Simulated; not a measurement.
Program: an electronic-structure code. Geometries: PBE0-D4/def2-TZVP. ΔE: electronic, gas phase. CCSD(T)/CBS is the MP2 limit (def2-TZVPP, def2-QZVPP) plus CCSD(T) − MP2 in def2-TZVPP, frozen cores. This one scheme is used for every species. DFT in def2-TZVPP. B3LYP here is the variant with VWN-RPA as its local correlation; programs differ in this. Triplets are unrestricted, without spin–orbit coupling. Each species was taken in one conformer, which may not be the lowest.

`C[SiH](S)N[SiH3]` → `[CH2]` (triplet) + `[SiH3]N[SiH2]S`  (formal loss of a carbene)

| level | ΔE (kJ/mol) | difference from CCSD(T)/CBS |
| --- | --- | --- |
| PBE-D4 | 491.2 | 6.2 |
| r2SCAN-D4 | 465.1 | -19.9 |
| PBE0-D4 | 483.3 | -1.7 |
| B3LYP-D4 | 477.7 | -7.3 |
| ωB97X-V | 494.1 | 9.1 |
| ωB97M-V | 489.0 | 4.0 |
| B2PLYP | 472.0 | -13.0 |
| PBE | 481.5 | -3.5 |
| r2SCAN | 462.3 | -22.7 |
| PBE0 | 474.8 | -10.2 |
| B3LYP | 462.3 | -22.7 |
| HF/def2-TZVPP | 329.2 | -155.8 |
| MP2/def2-TZVPP | 487.8 | 2.8 |
| SCS-MP2/def2-TZVPP | 484.1 | -0.9 |
| CCSD/def2-TZVPP | 460.3 | -24.7 |
| CCSD(T)/def2-TZVPP | 472.3 | -12.7 |
| HF/def2-QZVPP | 329.2 | -155.8 |
| MP2/def2-QZVPP | 495.1 | 10.1 |
| SCS-MP2/def2-QZVPP | 492.8 | 7.8 |
| HF/CBS(def2) | 329.2 | -155.8 |
| MP2/CBS(def2) | 500.5 | 15.5 |
| CCSD/CBS(def2) | 473.0 | -12.0 |
| CCSD(T)/CBS | 485.0 | 0 |

Largest T1 diagnostic among the species: 0.011.

From PBE to PBE0 (25 % exact exchange), in def2-TZVPP and without D4, ΔE moves by −6.7 kJ/mol. In def2-TZVPP, CCSD(T) changes the Hartree–Fock value by +143.1 kJ/mol (the triples alone add +12.0 kJ/mol) and MP2 changes it by +158.6 kJ/mol.

CCSD(T)/CBS has its own doubt, a few kJ/mol and more with outer-core shells, so smaller differences from it don't rank the levels.

Wall times of runs on species here (3 to 14 atoms): B97M-V/def2-TZVPP single point, 1.1 s on 2 threads; r2SCAN-D4/def2-TZVPP single point (3 runs), 0.91 to 5.5 s each on 2 to 4 threads, plus one NVIDIA H100 GPU for one of the runs; CCSD(T)/def2-QZVPP single point, 5.5 s on 2 threads; PBE0-D4/def2-TZVP relaxation (3 runs), 2.4 to 82 s each on 2 to 4 threads, plus one NVIDIA H100 GPU for one of the runs. They ran on AMD EPYC 7R13 or Arm Neoverse V2. The hosts and some GPUs were shared, and the program was a development build.
